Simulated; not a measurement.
System: C₃H (charge +1, singlet). 
Coordinates optimised at B3LYP-D3(BJ)/def2-TZVP:
```xyz
4

H      0.0000     0.0000    -2.2223
C      0.0000     0.0000    -1.1414
C      0.0000     0.0000     0.0871
C      0.0000     0.0000     1.4247
```
Charge +1, spin multiplicity 1.

Quantity: vertical ionisation energy (to the doublet state of charge +2; each state is the SCF solution reached for its spin; the UHF <S^2> is 1.89 for the doublet (pure: 0.75); for the doublet T1 is 0.087; for the singlet the Hartree-Fock reference is unstable and T1 is 0.022), in eV. Correlated levels leave the core frozen unless marked. UHF or UKS for open shells. No spin-orbit coupling. No relativistic terms. 

```json
[
 {"level": "PBE/def2-TZVPD", "program": "unnamed code", "vertical ionisation energy (eV)": "19.21"},
 {"level": "r2SCAN/def2-TZVPD", "program": "unnamed code", "vertical ionisation energy (eV)": "(withheld)"},
 {"level": "B3LYP/def2-TZVPD", "program": "unnamed code", "vertical ionisation energy (eV)": "19.44"},
 {"level": "PBE0/def2-TZVPD", "program": "unnamed code", "vertical ionisation energy (eV)": "19.22"},
 {"level": "BHLYP/def2-TZVPD", "program": "unnamed code", "vertical ionisation energy (eV)": "19.28"},
 {"level": "wB97M-V/def2-TZVPD", "program": "unnamed code", "vertical ionisation energy (eV)": "(withheld)"},
 {"level": "CCSD/aug-cc-pVDZ", "program": "unnamed code", "vertical ionisation energy (eV)": "19.22"}
]
```

Problem. Complete the blanks.

Solution. 
- r2SCAN/def2-TZVPD, vertical ionisation energy (eV): 18.99
- wB97M-V/def2-TZVPD, vertical ionisation energy (eV): 19.48
